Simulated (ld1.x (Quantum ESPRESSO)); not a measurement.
# uranium (U): what ld1.x (Quantum ESPRESSO) 7.5 does with a changed input

Command:

```bash
ld1.x < U.in > U.out
```

Input:

```
&input
   title='U', zed=92., rel=0, dft='PBE', iswitch=3, isic=1,
   config='[Rn] 5f3 6d1 7s2 7p0',
   nld=4, rlderiv=4.05, eminld=-5.0, emaxld=5.0, deld=0.02
 /
 &inputp
   pseudotype=2, tm=.true., lloc=1,
   nlcc=.false.,
   file_pseudopw='U.UPF', file_wfcaegen='ae.wfc', file_wfcncgen='nc.wfc', file_beta='beta', file_chi='chi'
 /
4
6S  1  0   2.00   0.00  2.30  2.30  0.0
6D  3  2   1.00   0.00  3.75  3.75  0.0
5F  4  3   3.00   0.00  1.15  1.15  0.0
6P  2  1   6.00   0.00  3.25  3.25  0.0
 &test
   configts(1)='5f3 6s2 6p6 6d1 7s2 7p0'
 /
```

Output:

```
Program LD1 v.7.5

 %%%%%%%%%%%%%%%%%%%%%%%%%%%%%%%%%%%%%%%%%%%%%%%%%%%%%%%%%%%%%%%%%%%%%%%%%%%%%%
     Error in routine ld1_readin (1):
     SIC available with all-electron only
 %%%%%%%%%%%%%%%%%%%%%%%%%%%%%%%%%%%%%%%%%%%%%%%%%%%%%%%%%%%%%%%%%%%%%%%%%%%%%%

     stopping ...
```

Task: This input was made by a single change from one that runs to its end. What was changed?

Result: The change: self-interaction correction asked for in a generation. The program refuses the input: "ld1_readin: SIC available with all-electron only".
